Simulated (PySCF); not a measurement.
Static polarisabilities and like-pair C6 coefficients by linear response at CAM-B3LYP/def2-SVPD (PySCF, frozen core in the response, non-relativistic, gas phase), PBE0-D3(BJ)/def2-SVP geometries, one conformer each; atomic units unless stated. Spin–orbit coupling is left out although an atom past zinc is present.

| label | species | α | C6 |
| --- | --- | --- | --- |
| P | `CCC1C[SiH2]C1` | 86.3 | 2980 |
| Q | `C[C@H]1C[C@H]([SiH3])C1` | 86.2 | 2986 |
| R | `C/C=C(/C)C[SiH3]` | 91.1 | 3155 |
| S | `C([SiH2]CC)C=C` | 89.4 | 3081 |
| T | `[CH3][GeH2][c]1sccc1` | 105.9 | 4020 |
| U | `CCC[C@@H]1C[SiH2]1` | 89.7 | 3097 |

Q: Estimate the unlike-pair coefficients by the rule C6(AB) = 2·C6(AA)·C6(BB) / [C6(AA)·αB/αA + C6(BB)·αA/αB], and compare with the geometric mean, for PR, PS, PU, QT, RT, ST, SU and TU.

A: 
```
pair  combination rule  geometric mean  ratio
  PR              3065            3066  1.000
  PS              3030            3030  1.000
  PU              3038            3038  1.000
  QT              3459            3464  0.998
  RT              3560            3561  1.000
  ST              3517            3519  0.999
  SU              3089            3089  1.000
  TU              3526            3529  0.999
```

The rule is exact for one-pole polarisabilities and never exceeds the geometric mean; the two meet where both partners have the same effective excitation energy. These unlike-pair values are estimates, not computed integrals.

Timing: 6 timed runs behind this (TDDFT CAM-B3LYP/def2-SVPD; inputs of 15 to 18 atoms) took 1.7 to 6.4 min of wall time each (median 4.2 min), on one thread of various Arm Neoverse and Intel Xeon processors. The hosts were shared, so the times are rough.
